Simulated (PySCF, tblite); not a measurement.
Isomers of CH8O2PSi3 (doublet state), one GFN2-xTB conformer each. Single-point energies are computed at B3LYP/pcH-1 (PySCF, gas phase, no added dispersion term), electronic only. GFN2-xTB treats the open shell by occupation alone, and not every SCF solution was tested for stability.

| SMILES | GFN2-xTB relative energy (kJ/mol) |
| --- | --- |
| O=CO[SiH2]P([SiH2])[SiH3] | 11.0 |
| O=CO[SiH]P([SiH3])[SiH3] | 0.0 |

Conformers: `[O:1]=[CH:2][O:3][SiH2:4][P:5]([SiH2:6])[SiH3:7]` (doublet state) with O1–C2–O3–Si4 -1°, C2–O3–Si4–P5 -174°, O3–Si4–P5–Si6 -62°, Si4–P5–Si6–H -179° and 64°; `[O:1]=[CH:2][O:3][SiH:4][P:5]([SiH3:6])[SiH3:7]` (doublet state) with O1–C2–O3–Si4 0°, C2–O3–Si4–P5 -34°, O3–Si4–P5–Si6 175°.

Task: What does B3LYP/pcH-1 give for the same structures?

Result: 
| SMILES | B3LYP/pcH-1 E (Eh) | B3LYP/pcH-1 (kJ/mol) | GFN2-xTB (kJ/mol) | point group |
| --- | --- | --- | --- | --- |
| O=CO[SiH2]P([SiH2])[SiH3] | -1403.26528 | 0.0 | 11.0 | C1 |
| O=CO[SiH]P([SiH3])[SiH3] | -1403.26395 | 3.5 | 0.0 | C1 |

GFN2-xTB puts O=CO[SiH]P([SiH3])[SiH3] lowest instead. Neighbours under 21 kJ/mol apart (O=CO[SiH2]P([SiH2])[SiH3] and O=CO[SiH]P([SiH3])[SiH3]) can change places with a better method, another conformer or zero-point energy.

Task: What happens when harmonic zero-point energies from GFN2-xTB frequencies are added?

Result: 
| SMILES | ZPE (kJ/mol) | electronic (kJ/mol) | with ZPE (kJ/mol) |
| --- | --- | --- | --- |
| O=CO[SiH2]P([SiH2])[SiH3] | 212.6 | 0.0 | 0.0 |
| O=CO[SiH]P([SiH3])[SiH3] | 213.7 | 3.5 | 4.6 |

The zero-point energies span 1.1 kJ/mol. The order is unchanged.

Task: As an exercise, what shares would exp(−E/RT) give at 298.15 K from these electronic energies alone (no entropy, no degeneracies)?

Result: RT = 2.479 kJ/mol: O=CO[SiH2]P([SiH2])[SiH3] 80.5 %, O=CO[SiH]P([SiH3])[SiH3] 19.5 %.

Wall-clock times with 15 atoms in the input: PySCF (2 runs), 1.7 to 4.3 min each. They ran on one thread of Arm Neoverse V2 or Intel Xeon at 2.5 GHz. The hosts were shared, so the times are rough.
